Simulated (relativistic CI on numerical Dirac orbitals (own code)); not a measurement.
One change at a time: Md35+

Base calculation: Dirac-Coulomb-Breit CI, orbitals from a KLI potential per configuration, QED by a radiative potential, unscaled Slater integrals.

Configuration list (outside the closed core [Kr] 4d10): 4f14.5s2.5p4, 4f14.5s.5p5, 4f14.5s2.5p3.5d, 4f14.5p6, 4f14.5s.5p4.5d, 4f14.5s2.5p3.5f, 4f14.5s2.5p3.5g, 4f14.5s.5p4.5f, 4f13.5s2.5p5, 4f14.5p5.5d, 4f14.5s.5p3.5d2, 4f14.5s2.5p2.5d.5f, 4f14.5s2.5p3.6s, 4f14.5s.5p4.5g, 4f14.5s2.5p3.6p, 4f14.5p5.5f, 4f14.5p5.6s, 4f13.5s2.5p4.5d, 4f14.5s.5p3.5d.6s, 4f14.5s2.5p2.5f.6s, 4f14.5s.5p4.6s, 4f14.5s2.5p3.6d, 4f14.5s2.5p2.5d2, 4f14.5s2.5p.5d3, 4f14.5s.5p2.5d3, 4f14.5s2.5p.5d2.5f, 4f14.5s2.5p.5d2.5g, 4f14.5s.5p2.5d2.5f, 4f14.5p4.5d2, 4f14.5p3.5d3, 4f14.5p3.5d2.5f, 4f14.5p3.5d2.5g, 4f14.5s2.5p2.6s2, 4f14.5s2.5p.5d.6s2, 4f14.5s.5p2.5d.6s2, 4f14.5s2.5p.5f.6s2, 4f14.5s2.5p.5g.6s2, 4f14.5s.5p2.5f.6s2. Double excitations out of closed p, d and f shells are left out; levels of such configurations are missing from the list, as are those of other unlisted configurations, and high levels can miss mixing partners. These lack a partner that the ground configuration has and come out too high: 4f13.5s2.5p4.5d, 4f14.5s2.5p3.6s, 4f14.5s.5p4.5g, 4f14.5s2.5p3.6p, 4f14.5s.5p4.6s.

The lowest level and the first level of each name with at least 55 % of one term (blank where a level has no safe partner in the second run):

| Level | Base (cm⁻¹) | Shift (cm⁻¹) |
| --- | --- | --- |
| 4f14.5s2.5p4 3P_2 | 0 | 0 |
| 4f14.5s2.5p4 1S_0 | 55524 | +1502 |
| 4f14.5s2.5p4 3P_1 | 1028615 | +4067 |
| 4f14.5s2.5p4 1D_2 | 1054726 | +5858 |
| 4f14.5s2.5p3.5d 3P°_0 | 1070494 | +427 |
| 4f14.5s.5p5 3P°_2 | 1750426 | +22210 |
| 4f14.5s2.5p4 3P_0 | 2105290 | +12580 |
| 4f14.5s2.5p2.5d2 3P_0 | 2195279 | -8785 |
| 4f14.5s2.5p3.5d 3G°_5 | 2282114 | +5422 |
| 4f14.5s.5p5 3P°_0 | 2791825 | +18703 |
| 4f14.5s.5p4.5d 3D_1 | 2851792 | +15958 |

At this charge energies of transitions that change n are usually good to better than 1 %, and those within a shell (Δn = 0) to a few per cent.

One thing was changed in a second run, which moved the levels as shown. Which?
A. QED terms removed
B. configuration mixing switched off
C. Breit term removed
D. valence Slater integrals scaled by 0.9

B. Configuration mixing switched off. Without mixing, levels that were pushed by configurations of the same parity and J return to their single-configuration places.

LS names give the leading component of a level, which can be under half, so a name can repeat, a term be missing and a line seem to break the LS rules.

Of two timed runs behind this, the shorter needed 15 s of wall time and the longer 17 s, on one thread of Arm Neoverse V2. The hosts were shared with other jobs, which can slow a run.
